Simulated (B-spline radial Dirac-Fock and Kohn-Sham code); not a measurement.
**Magnetic form factor of the 5d shell of Cf²⁷⁺**

System: Cf²⁷⁺, [Xe] 4f14 5d3.

These are calculated numbers from a radial finite-basis atomic code; the model is Dirac-Fock orbitals of the configuration average with a finite nucleus. ⟨j_K⟩ is the integral of the 5d radial density with the spherical Bessel function j_K(4πsr), s = sin θ/λ.

```tsv
s (Å⁻¹)	⟨j0⟩	⟨j2⟩	⟨j4⟩
0	1.0000	0.0000	0.0000
0.05	0.9906	0.0038	0.0000
0.1	0.9628	0.0148	0.0001
0.15	0.9179	0.0324	0.0004
0.2	0.8579	0.0553	0.0011
0.25	0.7856	0.0821	0.0026
0.3	0.7040	0.1112	0.0052
0.35	0.6165	0.1406	0.0091
0.4	0.5265	0.1687	0.0145
0.45	0.4372	0.1939	0.0215
0.5	0.3515	0.2149	0.0302
0.6	0.2004	0.2406	0.0515
0.7	0.0860	0.2424	0.0760
0.8	0.0123	0.2222	0.1000
0.9	-0.0241	0.1861	0.1197
1	-0.0318	0.1417	0.1321
1.1	-0.0208	0.0966	0.1358
1.2	-0.0007	0.0566	0.1308
1.4	0.0390	0.0041	0.1009
1.6	0.0566	-0.0111	0.0603
```

Radial moments of the shell: ⟨r²⟩ = 0.5132, ⟨r⁴⟩ = 0.3656, ⟨r⁶⟩ = 0.3313 in powers of bohr.
